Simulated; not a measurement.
Consider the ligand exchange at the Si–C bond: `F/C(Br)=C\[SiH3]` + HCl → `[SiH3]Cl` + `C=C(F)Br`.

Gas-phase electronic energies from the program, PBE0-D4/def2-TZVP geometries. CBS: MP2 limit from def2 TZ/QZ plus the TZ coupled-cluster correction, frozen cores. This one scheme is used for every species. Functionals use def2-TZVPP. B3LYP here is the variant with VWN-RPA as its local correlation; programs differ in this. For Br outer-core shells are correlated without core-valence functions, which leaves a few kJ/mol of doubt a bond. Scalar relativity is left out up to krypton.

```
             level  ΔE (kcal/mol)  difference from CCSD(T)/CBS
         r2SCAN-D4          -20.3                          0.0
          B3LYP-D4          -20.3                          0.0
           ωB97X-V          -20.7                         -0.4
          PBE-QIDH          -20.7                         -0.4
              PBE0          -20.8                         -0.5
           r2SCANh          -20.8                         -0.5
             BHLYP          -22.5                         -2.2
           LC-ωPBE          -20.8                         -0.5
       HF/def2-SVP          -22.5                         -2.2
      MP2/def2-SVP          -18.0                          2.3
     CCSD/def2-SVP          -18.7                          1.6
     HF/def2-TZVPP          -24.3                         -4.0
    MP2/def2-QZVPP          -20.4                         -0.1
SCS-MP2/def2-QZVPP          -20.9                         -0.6
     MP2/CBS(def2)          -20.7                         -0.4
    CCSD/CBS(def2)          -21.0                         -0.7
       CCSD(T)/CBS          -20.3                            0
```

Largest T1 diagnostic among the species: 0.011.

At CCSD(T), def2-SVP lies +2.3 kcal/mol from the extrapolated value and def2-TZVPP +0.9 kcal/mol. Leaving LDA and LC-ωPBE aside and taking each functional with its dispersion term where it has one, the values, not all of them listed here, spread over 2.8 kcal/mol, from BHLYP-D4 to revPBE-D4. LDA lies +1.6 kcal/mol from PBE without D4. From BLYP to BHLYP (50 % exact exchange), in def2-TZVPP and without D4, ΔE moves by −1.5 kcal/mol.

CCSD(T)/CBS has its own doubt, a few kJ/mol and more with outer-core shells, so smaller differences from it don't rank the levels.

Wall times of runs on species here (2 to 9 atoms): PBE-D4/def2-TZVPP single point (4 runs), 0.25 to 3.5 s each on 2 to 4 threads; B3LYP-D4/def2-TZVPP single point (4 runs), 0.25 to 6 s each on 2 to 4 threads; r2SCAN-D4/def2-TZVPP single point (4 runs), 0.6 to 7 s each on 2 to 4 threads; CCSD(T)/def2-SVP single point (4 runs), 0.1 to 8.5 s each on 2 to 4 threads; PBE0-D4/def2-TZVP vibrational analysis (3 runs), 1.5 s to 2.6 min each on 2 to 4 threads; MP2/def2-QZVPP single point, 17 s on 4 threads. The processor was Intel Xeon Platinum 8488C (where recorded). Some hosts were shared, and the program was a development build.
